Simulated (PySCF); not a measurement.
Isomers of C5H12N2.

All values: PBE0/pcSseg-1 (PySCF) at GFN2-xTB geometries, gas phase, one conformer each.

Problem. Rank by HOMO energy, highest first.
A. `[H]/[N:7]=[CH:6]/[CH2:5][CH2:4][N:2]([CH3:1])[CH3:3]` with C1–N2–C4–C5 68°, N2–C4–C5–C6 163°, C4–C5–C6–N7 125°
B. `[CH3:1][CH2:2][NH:3][CH2:4]/[CH:5]=[N:6]/[CH3:7]` with C1–C2–N3–C4 179°, C2–N3–C4–C5 177°, N3–C4–C5–N6 139°
C. `[CH2:1]=[CH:2][N:3]([CH3:4])[NH:5][CH2:6][CH3:7]` with C1–C2–N3–C4 159°, C2–N3–N5–C6 -90°, N3–N5–C6–C7 -179°

Solution. C (-5.62 eV), A (-6.25 eV), B (-6.53 eV).

Problem. Rank by the lowest IAO charge on any atom, lowest value first.
A. `[CH3:1][N:2]([NH2:3])[CH:4]1[CH2:5][CH2:6][CH2:7]1` with C1–N2–N3–H -163° and 78°, C1–N2–C4–C5 171°, N2–C4–C5–C6 -132°, C4–C5–C6–C7 14°, C5–C6–C7–C4 -14°, N2–C4–C7–C6 131°
B. `[CH3:1][CH2:2][NH:3][CH2:4]/[CH:5]=[N:6]/[CH3:7]` with C1–C2–N3–C4 179°, C2–N3–C4–C5 177°, N3–C4–C5–N6 139°
C. `[CH2:1]=[CH:2][N:3]([CH3:4])[NH:5][CH2:6][CH3:7]` with C1–C2–N3–C4 159°, C2–N3–N5–C6 -90°, N3–N5–C6–C7 -179°

Solution. A (-0.478 e), C (-0.441 e), B (-0.421 e).

All values together:

```tsv
SMILES	μ (D)	HOMO (eV)	LUMO (eV)	lowest IAO charge (e)	highest IAO charge (e)	lowest Hirshfeld charge (e)	highest Hirshfeld charge (e)
CN(N)C1CCC1	1.56	-6.30	1.33	-0.478 (N)	+0.253 (H)	-0.189 (N)	+0.108 (H)
[H]/N=C/CCN(C)C	1.77	-6.25	0.08	-0.438 (N)	+0.249 (H)	-0.233 (N)	+0.110 (H)
C=CN(C)NCC	0.54	-5.62	0.98	-0.441 (C)	+0.231 (H)	-0.174 (C)	+0.100 (H)
CCNC/C=N/C	0.68	-6.53	0.11	-0.421 (C)	+0.233 (H)	-0.165 (N)	+0.103 (H)
```

Conformers: `[CH3:1][N:2]([NH2:3])[CH:4]1[CH2:5][CH2:6][CH2:7]1` with C1–N2–N3–H -163° and 78°, C1–N2–C4–C5 171°, N2–C4–C5–C6 -132°, C4–C5–C6–C7 14°, C5–C6–C7–C4 -14°, N2–C4–C7–C6 131°; `[H]/[N:7]=[CH:6]/[CH2:5][CH2:4][N:2]([CH3:1])[CH3:3]` with C1–N2–C4–C5 68°, N2–C4–C5–C6 163°, C4–C5–C6–N7 125°; `[CH2:1]=[CH:2][N:3]([CH3:4])[NH:5][CH2:6][CH3:7]` with C1–C2–N3–C4 159°, C2–N3–N5–C6 -90°, N3–N5–C6–C7 -179°; `[CH3:1][CH2:2][NH:3][CH2:4]/[CH:5]=[N:6]/[CH3:7]` with C1–C2–N3–C4 179°, C2–N3–C4–C5 177°, N3–C4–C5–N6 139°.

Run times: 4 timed runs behind this (PBE0/pcSseg-1 NMR shielding; inputs of 19 atoms) took 20 to 47 s of wall time each, on one thread of Arm Neoverse N1 or Intel Xeon 6975P-C (where recorded). Some hosts were shared, so the times are rough.
